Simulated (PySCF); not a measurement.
Order these species by their calculated properties.

All species are isolated and taken at one optimised geometry, non-relativistic unless stated. Electronic properties by PySCF.

Dipoles, sizes and rotational constants follow the conformer. The torsions of the flexible species, by atom-mapped SMILES:
- `[CH3:1][O:2][C:3](=[O:4])[c:5]1[n:6][n:7][cH:8][n:9]1[CH3:10]`: C1–O2–C3–O4 0°, O2–C3–C5–N6 0°
- `[CH2:1]=[CH:2][CH2:3][n:4]1[cH:5][n:6][n:7][c:8]1[CH3:9]`: C1–C2–C3–N4 125°, C2–C3–N4–C5 99°
- `[cH:1]1[cH:2][cH:3][c:4](-[c:5]2[cH:6][cH:7][cH:8][s:9]2)[n:10][cH:11]1`: C3–C4–C5–C6 180°
- `[CH3:1][O:2][C:3](=[O:4])[c:5]1[n:6][cH:7][n:8][n:9]1[CH3:10]`: C1–O2–C3–O4 0°, O2–C3–C5–N6 0°
- `[CH2:1]=[N:2][C:3]([CH3:4])([CH3:5])[CH2:6][C:7]([F:8])=[C:9]([F:10])[F:11]`: C1–N2–C3–C4 -6°, N2–C3–C6–C7 -69°, C3–C6–C7–F8 -89°
- `[O:1]=[P@:2]([O-:3])([c:4]1[cH:5][cH:6][cH:7][o:8]1)[CH:9]1[CH2:10][CH2:11]1`: O1–P2–C4–C5 31°, O1–P2–C9–C10 -41°
- `[CH3:1][CH:2]([CH3:3])[c:4]1[cH:5][n:6][n:7][cH:8][n:9]1`: C1–C2–C4–C5 115°
- `[CH3:1][CH2:2][c:3]1[n:4][cH:5][n:6][n:7][c:8]1[CH3:9]`: C1–C2–C3–N4 3°

Question: Rank by HOMO energy, highest first (PBE0/pcSseg-1 at GFN2-xTB geometries).
A. `COC(=O)c1nncn1C`
B. `C=NC(C)(C)CC(F)=C(F)F`
C. `n1(c(nnc1)C)CC=C`
D. `COC(=O)C1=NC=NN1C`
E. `c1ccc(-c2cccs2)nc1`

Answer: E (-6.40 eV), C (-7.00 eV), B (-7.13 eV), A (-7.39 eV), D (-7.89 eV).

Question: Rank by smallest rotational constant, lowest first (GFN2-xTB).
A. `[CH]1C=CC=CC=C1` [radical]
B. `O=[P@]([O-])(c1ccco1)C1CC1`
C. `Cn1c(C(OC)=O)nnc1`
D. `C12=CC=CC[C]2C1` [radical]
E. `c1ccc(-c2cccs2)nc1`
F. `CC(C)c1cnncn1`

Answer: E (0.517 GHz), B (0.642 GHz), C (0.755 GHz), F (1.073 GHz), A (1.883 GHz), D (1.988 GHz).

Question: Rank by HOMO–LUMO gap, lowest first (PBE0/pcSseg-1 at GFN2-xTB geometries).
A. `CCc1ncnnc1C`
B. `CC(C)c1cnncn1`
C. `CC(CC(=C(F)F)F)(N=C)C`
D. `COC(=O)c1nncn1C`
E. `COC(=O)c1ncnn1C`

Answer: B (4.84 eV), A (5.00 eV), D (6.05 eV), E (6.42 eV), C (6.82 eV).

Question: By how much do the two ends of that ranking differ?

Answer: By 1.98 eV, between `C=NC(C)(C)CC(F)=C(F)F` and `CC(C)c1cnncn1`.

Question: Rank by dipole moment, highest first (PBE0/pcSseg-1 at GFN2-xTB geometries).
A. `COC(=O)C1=NN=CN1C`
B. `C=NC(C)(C)CC(F)=C(F)F`
C. `COC(=O)C1=NC=NN1C`
D. `C=CCn1cnnc1C`

Answer: D (6.30 D), A (4.16 D), B (1.98 D), C (1.70 D).

Cost: 10 timed runs behind this (inputs of 14 to 21 atoms) took 41 s to 1.8 min of wall time each (median 48 s), on one thread of various Arm Neoverse and Intel Xeon processors (where recorded). Some hosts were shared, so the times are rough.
